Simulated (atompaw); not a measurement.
# Cutoff test, phosphorus, PAW (atompaw)

* Element: phosphorus
* Generator: atompaw 4.2.0.5
* Type: PAW
* Functional: PBE
* Relativity: scalar-relativistic
* Frozen core: [Ne]
* Valence charge: 5
* Reference configuration: 3s2 3p3
* Partial waves: 3s (bound): rc 1.60 bohr; 3s channel at -0.25 Ry: rc 1.60 bohr; 3p (bound): rc 1.60 bohr; 3p channel at 1.35 Ry: rc 1.60 bohr
* Local potential: vpsmatchnc scheme with l = 2 at 1 Ry, radius 1.15 bohr
* Core correction: smooth core density matched at 1.10 bohr
* Augmentation charge: sinc compensation charge, radius 1.55 bohr; PAW radius 1.60 bohr; waves and projectors: custom polynom vanderbiltortho

The pseudo-atom Hamiltonian at the reference potential is diagonalised in spherical Bessel functions j_l(qr) that vanish at 20 bohr, with q² up to the cutoff. All-electron valence levels (Ry): 3s -1.0267, 3p -0.4047.

How do the lowest levels (Ry) of each channel move with the cutoff, and are there ghosts?

```tsv
cutoff (Ry)	s #1	s #2	p #1	p #2	p #3	d #1	d #2	f #1	f #2	Σ f·Δε (mRy)
8	-1.0331	-0.0286	-0.4011	0.0274	0.1178	0.0640	0.1441	0.1141	0.2422	23.7
10	-1.0343	-0.0286	-0.4033	0.0273	0.1175	0.0639	0.1435	0.1141	0.2422	19.5
12	-1.0346	-0.0286	-0.4035	0.0273	0.1175	0.0638	0.1431	0.1141	0.2422	19.4
15	-1.0350	-0.0287	-0.4036	0.0273	0.1175	0.0638	0.1427	0.1141	0.2422	19.8
18	-3.6429	-1.0229	-0.4039	0.0273	0.1175	0.0637	0.1424	0.1141	0.2422	10.1
21	-9.5005	-1.0262	-0.4042	0.0273	0.1174	0.0637	0.1422	0.1141	0.2422	2.6
25	-14.9469	-1.0264	-0.4046	0.0273	0.1174	0.0637	0.1420	0.1141	0.2422	1.3
30	-21.0090	-1.0264	-0.4047	0.0272	0.1174	0.0636	0.1418	0.1141	0.2422	0.8
35	-24.6927	-1.0266	-0.4047	0.0272	0.1174	0.0636	0.1416	0.1141	0.2422	0.4
40	-26.8437	-1.0267	-0.4047	0.0272	0.1174	0.0636	0.1415	0.1141	0.2422	0.1
400	-30.0530	-1.0267	-1.4233	-0.4047	0.0272	0.0635	0.1411	0.1141	0.2422	0.0
```

Result: ghost states, extra bound levels that the all-electron valence spectrum of the same l lacks: s at -408.9 eV, p at -19.4 eV (a true bound ghost makes a file unfit for plane-wave use); 10 mRy is reached at 21 Ry and 1 mRy at 30 Ry.

Cost: the atompaw run behind this took 1.9 s on one thread (processor not recorded).
